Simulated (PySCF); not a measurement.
PySCF input file for Si(H)(SiH3) anion (H₄Si₂), SMILES [SiH][SiH3] (connectivity only; charge and spin as stated), charge -1, multiplicity 2, PBE/def2-TZVPD. Geometry: PBE0-D3(BJ)/def2-TZVPD. The multiplicity is an assumed one; other spin states were not compared. The isomer is the one that the SMILES or the coordinates give; other isomers of the formula were not compared.

```python
import numpy as np
from pyscf import gto, scf, dft, lo
from pyscf.data import radii
from pyscf.prop.polarizability import uks as pol

mol = gto.M(
    atom='''
    Si    0.10472524   -1.31298376   -0.00000000
    H    -1.44044250   -1.36309019    0.00000000
    Si   -0.00103426    1.04159412   -0.00000000
    H    -0.68107311    1.72183468    1.17141450
    H    -0.68107311    1.72183469   -1.17141450
    H     1.35091499    1.71887574   -0.00000000
    ''',
    basis='def2-TZVPD',
    charge=-1,
    spin=1,
    max_memory=1600,
    verbose=4,
)
mf = dft.UKS(mol, xc='pbe').density_fit(auxbasis='def2-universal-jkfit')
mf.grids.level = 3
mf.conv_tol = 1e-10
mf.max_cycle = 100
mf.kernel()
fine, coarse = mf.grids, dft.Grids(mol).set(level=1).build(with_non0tab=True)
for _ in range(3):  # follow internal instabilities
    mf.grids = coarse
    mo, _, stable, _ = mf.stability(return_status=True, nroots=4)
    mf.grids = fine
    if stable:
        break
    mf.kernel(mf.make_rdm1(mo, mf.mo_occ))
mf.analyze()

# [left out here: the lines that compute and print the populations, bond orders and multipoles]
```

It prints:

```
[...]
MO #122 energy= 10.612092067622    | 10.6126132711415   occ= 0 | 0

To work with the spin densities directly, `use mulliken_meta_spin()` only printing them here.

 ** Mulliken spin pop alpha/beta on meta-lowdin orthogonal AOs **
 ** Mulliken Spin Density (per AO)  **
spin_pop of  0 Si 1s       -0.00000
spin_pop of  0 Si 2s        0.00000
spin_pop of  0 Si 3s        0.02585
spin_pop of  0 Si 4s        0.00022
spin_pop of  0 Si 5s       -0.00026
spin_pop of  0 Si 6s       -0.00011
spin_pop of  0 Si 2px      -0.00000
spin_pop of  0 Si 2py      -0.00000
spin_pop of  0 Si 2pz       0.00003
spin_pop of  0 Si 3px       0.00161
spin_pop of  0 Si 3py       0.00559
spin_pop of  0 Si 3pz       0.88569
spin_pop of  0 Si 4px      -0.00048
spin_pop of  0 Si 4py      -0.00067
spin_pop of  0 Si 4pz       0.01087
spin_pop of  0 Si 5px      -0.00010
spin_pop of  0 Si 5py      -0.00005
spin_pop of  0 Si 5pz       0.00035
spin_pop of  0 Si 6px      -0.00000
spin_pop of  0 Si 6py      -0.00001
spin_pop of  0 Si 6pz       0.00007
spin_pop of  0 Si 3dxy      0.00036
spin_pop of  0 Si 3dyz      0.00138
spin_pop of  0 Si 3dz^2     0.00226
spin_pop of  0 Si 3dxz      0.00031
spin_pop of  0 Si 3dx2-y2    0.00070
spin_pop of  0 Si 4dxy     -0.00008
spin_pop of  0 Si 4dyz      0.00045
spin_pop of  0 Si 4dz^2     0.00011
spin_pop of  0 Si 4dxz      0.00002
spin_pop of  0 Si 4dx2-y2   -0.00009
spin_pop of  0 Si 5dxy     -0.00006
spin_pop of  0 Si 5dyz      0.00098
spin_pop of  0 Si 5dz^2     0.00001
spin_pop of  0 Si 5dxz      0.00003
spin_pop of  0 Si 5dx2-y2   -0.00003
spin_pop of  0 Si 4f-3      0.00002
spin_pop of  0 Si 4f-2      0.00001
spin_pop of  0 Si 4f-1     -0.00029
spin_pop of  0 Si 4f+0      0.00002
spin_pop of  0 Si 4f+1     -0.00009
spin_pop of  0 Si 4f+2      0.00006
spin_pop of  0 Si 4f+3      0.00002
spin_pop of  1 H 1s       -0.01661
spin_pop of  1 H 2s       -0.00005
spin_pop of  1 H 3s        0.00011
spin_pop of  1 H 2px      -0.00023
spin_pop of  1 H 2py      -0.00006
spin_pop of  1 H 2pz       0.00095
spin_pop of  1 H 3px      -0.00005
spin_pop of  1 H 3py      -0.00006
spin_pop of  1 H 3pz       0.00073
spin_pop of  2 Si 1s        0.00000
spin_pop of  2 Si 2s        0.00000
spin_pop of  2 Si 3s       -0.00521
spin_pop of  2 Si 4s       -0.00019
spin_pop of  2 Si 5s        0.00010
spin_pop of  2 Si 6s        0.00004
spin_pop of  2 Si 2px       0.00000
spin_pop of  2 Si 2py      -0.00000
spin_pop of  2 Si 2pz      -0.00000
spin_pop of  2 Si 3px      -0.00160
spin_pop of  2 Si 3py      -0.01152
spin_pop of  2 Si 3pz       0.02354
spin_pop of  2 Si 4px      -0.00004
spin_pop of  2 Si 4py      -0.00010
spin_pop of  2 Si 4pz       0.00109
spin_pop of  2 Si 5px       0.00000
spin_pop of  2 Si 5py      -0.00000
spin_pop of  2 Si 5pz       0.00004
spin_pop of  2 Si 6px       0.00000
spin_pop of  2 Si 6py       0.00000
spin_pop of  2 Si 6pz       0.00000
spin_pop of  2 Si 3dxy     -0.00017
spin_pop of  2 Si 3dyz      0.00707
spin_pop of  2 Si 3dz^2    -0.00024
spin_pop of  2 Si 3dxz      0.00009
spin_pop of  2 Si 3dx2-y2   -0.00010
spin_pop of  2 Si 4dxy     -0.00001
spin_pop of  2 Si 4dyz      0.00120
spin_pop of  2 Si 4dz^2     0.00003
spin_pop of  2 Si 4dxz      0.00002
spin_pop of  2 Si 4dx2-y2   -0.00006
spin_pop of  2 Si 5dxy     -0.00010
spin_pop of  2 Si 5dyz      0.00304
spin_pop of  2 Si 5dz^2     0.00002
spin_pop of  2 Si 5dxz      0.00039
spin_pop of  2 Si 5dx2-y2    0.00008
spin_pop of  2 Si 4f-3      0.00003
spin_pop of  2 Si 4f-2      0.00032
spin_pop of  2 Si 4f-1     -0.00006
spin_pop of  2 Si 4f+0      0.00001
spin_pop of  2 Si 4f+1     -0.00003
spin_pop of  2 Si 4f+2      0.00002
spin_pop of  2 Si 4f+3      0.00001
spin_pop of  3 H 1s        0.03034
spin_pop of  3 H 2s        0.00011
spin_pop of  3 H 3s        0.00071
spin_pop of  3 H 2px       0.00008
spin_pop of  3 H 2py       0.00009
spin_pop of  3 H 2pz       0.00020
spin_pop of  3 H 3px       0.00002
spin_pop of  3 H 3py       0.00052
spin_pop of  3 H 3pz       0.00005
spin_pop of  4 H 1s        0.03034
spin_pop of  4 H 2s        0.00011
spin_pop of  4 H 3s        0.00071
spin_pop of  4 H 2px       0.00008
spin_pop of  4 H 2py       0.00009
spin_pop of  4 H 2pz       0.00020
spin_pop of  4 H 3px       0.00002
spin_pop of  4 H 3py       0.00052
spin_pop of  4 H 3pz       0.00005
spin_pop of  5 H 1s       -0.00134
spin_pop of  5 H 2s       -0.00004
spin_pop of  5 H 3s       -0.00001
spin_pop of  5 H 2px      -0.00000
spin_pop of  5 H 2py      -0.00001
spin_pop of  5 H 2pz       0.00002
spin_pop of  5 H 3px       0.00001
spin_pop of  5 H 3py      -0.00001
spin_pop of  5 H 3pz       0.00001
 ** Mulliken Spin Density (per atom)  **
spin density of  0 Si =      0.93467
spin density of  1 H =     -0.01527
spin density of  2 Si =      0.01770
spin density of  3 H =      0.03214
spin density of  4 H =      0.03214
spin density of  5 H =     -0.00138
 ** Mulliken pop alpha/beta on meta-lowdin orthogonal AOs **
 ** Mulliken pop       alpha | beta **
pop of  0 Si 1s        0.99999 | 0.99999
pop of  0 Si 2s        0.99979 | 0.99979
pop of  0 Si 3s        0.83886 | 0.81301
pop of  0 Si 4s        0.00907 | 0.00885
pop of  0 Si 5s        0.00061 | 0.00087
pop of  0 Si 6s        0.00017 | 0.00028
pop of  0 Si 2px       0.99989 | 0.99989
pop of  0 Si 2py       0.99989 | 0.99989
pop of  0 Si 2pz       0.99990 | 0.99987
pop of  0 Si 3px       0.50435 | 0.50274
pop of  0 Si 3py       0.48085 | 0.47527
pop of  0 Si 3pz       0.89228 | 0.00659
pop of  0 Si 4px       0.00210 | 0.00258
pop of  0 Si 4py       0.00203 | 0.00270
pop of  0 Si 4pz       0.01110 | 0.00023
pop of  0 Si 5px       0.00052 | 0.00062
pop of  0 Si 5py       0.00034 | 0.00039
pop of  0 Si 5pz       0.00038 | 0.00003
pop of  0 Si 6px       0.00005 | 0.00006
pop of  0 Si 6py       0.00004 | 0.00005
pop of  0 Si 6pz       0.00007 | 0.00000
pop of  0 Si 3dxy      0.00080 | 0.00044
pop of  0 Si 3dyz      0.00138 | 0.00001
pop of  0 Si 3dz^2     0.00507 | 0.00282
pop of  0 Si 3dxz      0.00033 | 0.00002
pop of  0 Si 3dx2-y2    0.00460 | 0.00389
pop of  0 Si 4dxy      0.00019 | 0.00027
pop of  0 Si 4dyz      0.00065 | 0.00020
pop of  0 Si 4dz^2     0.00022 | 0.00011
pop of  0 Si 4dxz      0.00003 | 0.00001
pop of  0 Si 4dx2-y2    0.00038 | 0.00047
pop of  0 Si 5dxy      0.00022 | 0.00029
pop of  0 Si 5dyz      0.00098 | 0.00000
pop of  0 Si 5dz^2     0.00007 | 0.00006
pop of  0 Si 5dxz      0.00003 | 0.00000
pop of  0 Si 5dx2-y2    0.00038 | 0.00041
pop of  0 Si 4f-3      0.00010 | 0.00008
pop of  0 Si 4f-2      0.00002 | 0.00001
pop of  0 Si 4f-1      0.00005 | 0.00033
pop of  0 Si 4f+0      0.00002 | 0.00000
pop of  0 Si 4f+1      0.00008 | 0.00017
pop of  0 Si 4f+2      0.00008 | 0.00002
pop of  0 Si 4f+3      0.00018 | 0.00016
pop of  1 H 1s        0.54302 | 0.55964
pop of  1 H 2s        0.00104 | 0.00109
pop of  1 H 3s        0.00049 | 0.00038
pop of  1 H 2px       0.00056 | 0.00079
pop of  1 H 2py       0.00038 | 0.00043
pop of  1 H 2pz       0.00096 | 0.00001
pop of  1 H 3px       0.00163 | 0.00168
pop of  1 H 3py       0.00027 | 0.00032
pop of  1 H 3pz       0.00073 | 0.00000
pop of  2 Si 1s        0.99999 | 0.99999
pop of  2 Si 2s        0.99978 | 0.99978
pop of  2 Si 3s        0.58088 | 0.58609
pop of  2 Si 4s        0.00234 | 0.00253
pop of  2 Si 5s        0.00129 | 0.00119
pop of  2 Si 6s        0.00069 | 0.00065
pop of  2 Si 2px       0.99989 | 0.99989
pop of  2 Si 2py       0.99990 | 0.99990
pop of  2 Si 2pz       0.99989 | 0.99989
pop of  2 Si 3px       0.41965 | 0.42125
pop of  2 Si 3py       0.49046 | 0.50199
pop of  2 Si 3pz       0.44285 | 0.41930
pop of  2 Si 4px       0.00128 | 0.00132
pop of  2 Si 4py       0.00118 | 0.00128
pop of  2 Si 4pz       0.00211 | 0.00102
pop of  2 Si 5px       0.00055 | 0.00055
pop of  2 Si 5py       0.00011 | 0.00011
pop of  2 Si 5pz       0.00050 | 0.00046
pop of  2 Si 6px       0.00004 | 0.00004
pop of  2 Si 6py       0.00004 | 0.00004
pop of  2 Si 6pz       0.00004 | 0.00004
pop of  2 Si 3dxy      0.00352 | 0.00369
pop of  2 Si 3dyz      0.00860 | 0.00154
pop of  2 Si 3dz^2     0.00144 | 0.00169
pop of  2 Si 3dxz      0.00159 | 0.00150
pop of  2 Si 3dx2-y2    0.00187 | 0.00197
pop of  2 Si 4dxy      0.00038 | 0.00039
pop of  2 Si 4dyz      0.00142 | 0.00022
pop of  2 Si 4dz^2     0.00029 | 0.00025
pop of  2 Si 4dxz      0.00025 | 0.00023
pop of  2 Si 4dx2-y2    0.00051 | 0.00057
pop of  2 Si 5dxy      0.00075 | 0.00085
pop of  2 Si 5dyz      0.00334 | 0.00030
pop of  2 Si 5dz^2     0.00024 | 0.00022
pop of  2 Si 5dxz      0.00060 | 0.00022
pop of  2 Si 5dx2-y2    0.00033 | 0.00025
pop of  2 Si 4f-3      0.00055 | 0.00053
pop of  2 Si 4f-2      0.00036 | 0.00004
pop of  2 Si 4f-1      0.00042 | 0.00048
pop of  2 Si 4f+0      0.00002 | 0.00002
pop of  2 Si 4f+1      0.00025 | 0.00027
pop of  2 Si 4f+2      0.00004 | 0.00002
pop of  2 Si 4f+3      0.00008 | 0.00007
pop of  3 H 1s        0.57524 | 0.54489
pop of  3 H 2s        0.00122 | 0.00111
pop of  3 H 3s        0.00105 | 0.00034
pop of  3 H 2px       0.00021 | 0.00012
pop of  3 H 2py       0.00037 | 0.00027
pop of  3 H 2pz       0.00056 | 0.00036
pop of  3 H 3px       0.00021 | 0.00018
pop of  3 H 3py       0.00091 | 0.00039
pop of  3 H 3pz       0.00045 | 0.00040
pop of  4 H 1s        0.57524 | 0.54489
pop of  4 H 2s        0.00122 | 0.00111
pop of  4 H 3s        0.00105 | 0.00034
pop of  4 H 2px       0.00021 | 0.00012
pop of  4 H 2py       0.00037 | 0.00027
pop of  4 H 2pz       0.00056 | 0.00036
pop of  4 H 3px       0.00021 | 0.00018
pop of  4 H 3py       0.00091 | 0.00039
pop of  4 H 3pz       0.00045 | 0.00040
pop of  5 H 1s        0.55881 | 0.56015
pop of  5 H 2s        0.00096 | 0.00101
pop of  5 H 3s        0.00046 | 0.00047
pop of  5 H 2px       0.00057 | 0.00057
pop of  5 H 2py       0.00014 | 0.00016
pop of  5 H 2pz       0.00002 | 0.00000
pop of  5 H 3px       0.00060 | 0.00059
pop of  5 H 3py       0.00035 | 0.00036
pop of  5 H 3pz       0.00010 | 0.00009
In total            17.00000 | 16.00000
 [note: PySCF takes these on meta-Lowdin orbitals]
 ** Mulliken atomic charges   ( Nelec_alpha | Nelec_beta ) **
charge of  0Si =     -0.58162  (     7.75814      6.82347 )
charge of  1H =     -0.11341  (     0.54907      0.56434 )
charge of  2Si =      0.07707  (     6.97031      6.95261 )
charge of  3H =     -0.12832  (     0.58023      0.54809 )
charge of  4H =     -0.12832  (     0.58023      0.54809 )
charge of  5H =     -0.12541  (     0.56202      0.56339 )

WARN: System has nonzero charge -1; the dipole moment is origin-dependent.
Location of origin: [0. 0. 0.]

Dipole moment(X, Y, Z, Debye): -0.21339,  2.05072,  0.00000
Mulliken charges [-0.5851 -0.0388 -0.2475 -0.0405 -0.0405 -0.0477] spin [ 0.932  -0.0407  0.0796  0.0164  0.0164 -0.0037]
lowdin charges [-0.0961 -0.3308 -0.0342 -0.1787 -0.1787 -0.1815] spin [ 0.6985  0.069   0.2009  0.0165  0.0165 -0.0015]
meta_lowdin charges [-0.5816 -0.1134  0.0771 -0.1283 -0.1283 -0.1254] spin [ 0.9347 -0.0153  0.0177  0.0321  0.0321 -0.0014]
bond order Si1-H2: Mayer 1.042, Wiberg (Lowdin) 1.317
bond order Si1-Si3: Mayer 1.193, Wiberg (Lowdin) 1.696
bond order H2-Si3: Mayer 0.087, Wiberg (Lowdin) 0.344
bond order Si1-H4: Mayer 0.046, Wiberg (Lowdin) 0.170
bond order Si3-H4: Mayer 0.939, Wiberg (Lowdin) 1.000
bond order Si1-H5: Mayer 0.046, Wiberg (Lowdin) 0.170
bond order Si3-H5: Mayer 0.939, Wiberg (Lowdin) 1.000
bond order H4-H5: Mayer 0.016, Wiberg (Lowdin) 0.145
bond order Si1-H6: Mayer 0.025, Wiberg (Lowdin) 0.158
bond order Si3-H6: Mayer 0.954, Wiberg (Lowdin) 1.009
bond order H4-H6: Mayer 0.020, Wiberg (Lowdin) 0.145
bond order H5-H6: Mayer 0.020, Wiberg (Lowdin) 0.145
dipole / D [-0.2134  2.0507  0.    ] traceless quadrupole (Buckingham) / D A [[  5.6278   1.8834  -0.    ]
 [  1.8834 -12.635    0.    ]
 [ -0.       0.       7.0072]]
ESP charges [-0.8059 -0.0325  0.5303 -0.2341 -0.2341 -0.2237]
Isotropic polarizability 109.127454693
Polarizability anisotropy 51.0882946907
```

The calculation finished and met its thresholds.

Cost: roughly 100 core-seconds.
